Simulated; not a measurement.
Compare A (`CS[SiH2][SiH3]`) with its isomer B (`[SiH3][SiH2]CS`).

Computed with an electronic-structure code on PBE0-D4/def2-TZVP structures; ΔE is electronic, products minus reactants. CCSD(T)/CBS adds triple-zeta CCSD(T) − MP2 to the extrapolated MP2 energy (def2 sets, frozen cores). DFT in def2-TZVPP. B3LYP here is the variant with VWN-RPA as its local correlation; programs differ in this. One conformer a species, not always the lowest.

Question: Which isomer does CCSD(T)/CBS put lower? Give the gap. (Best estimate.)

Answer: The calculation gave: A, by 62.9 kJ/mol.

Question: Give E(B) − E(A) in kJ/mol with B3LYP-D4, B3LYP, PBE-D4, MP2/def2-TZVPP, HF/def2-TZVPP, B2PLYP, CCSD/def2-TZVPP. (An estimate is asked.)

Answer: The calculation gave: B3LYP-D4 64.0, B3LYP 63.5, PBE-D4 64.1, MP2/def2-TZVPP 63.7, HF/def2-TZVPP 66.3, B2PLYP 63.7, CCSD/def2-TZVPP 59.9. None reverses the order clearly.

Largest T1 diagnostic: 0.012.

Wall times of runs on species here: CCSD(T)/def2-TZVPP single point (2 runs), 53 s to 2.2 min each. They ran on 4 threads of Arm Neoverse V1 or Intel Xeon Platinum 8581C. Shared hosts; development build.
